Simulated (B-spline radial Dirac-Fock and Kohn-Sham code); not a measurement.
## X-ray emission lines of Lr⁺

System: lawrencium as Lr⁺ in the configuration [Rn] 5f14 7s1 7p1 (not the ground configuration).

Input of the calculation (task.json; shells as n, l, electrons):

```json
{"items": [{
  "Z": 103,
  "q": 1,
  "cfg": [[1, 0, 2], [2, 0, 2], [2, 1, 6], [3, 0, 2], [3, 1, 6], [3, 2, 10], [4, 0, 2], [4, 1, 6], [4, 2, 10], [4, 3, 14], [5, 0, 2], [5, 1, 6], [5, 2, 10], [5, 3, 14], [6, 0, 2], [6, 1, 6], [7, 0, 1], [7, 1, 1]],
  "A": 266,
  "rrms": 5.9465,
  "do": ["binding"]
}]}
```

Launch: `python xray_run.py task.json out`

These are calculated numbers from a radial B-spline solver; the model is Dirac-Fock ΔSCF + Breit + QED. A line energy is the difference of two single-hole energies; the list is a selection of electric-dipole transitions between resolved j subshells. The model has no electron correlation.

```tsv
line	energy (keV)	wavelength (Å)
K-P3	152.932	0.081072
K-P2	152.912	0.081082
K-O3	152.644	0.081224
K-O2	152.528	0.081286
Kβ2'	151.431	0.081875
Kβ2''	150.984	0.082117
Kβ1	147.087	0.084293
Kβ3	145.476	0.085227
Kα1	130.599	0.094935
Kα2	123.854	0.10010
L1-P3	30.067	0.41236
L1-P2	30.047	0.41263
Lγ4	29.779	0.41635
L1-O2	29.663	0.41798
L2-Q1	29.103	0.42601
Lγ6	28.923	0.42867
L2-O1	28.583	0.43377
Lγ3	28.566	0.43403
Lγ2	28.119	0.44092
Lγ1	27.908	0.44426
Lγ5	26.918	0.46060
Lβ3	24.222	0.51187
Lβ1	23.924	0.51823
Lβ4	22.611	0.54835
L3-Q1	22.358	0.55453
Lβ5	22.196	0.55860
L3-O4	22.178	0.55903
Lβ7	21.838	0.56774
Lβ2	21.241	0.58371
Lη	21.168	0.58571
```
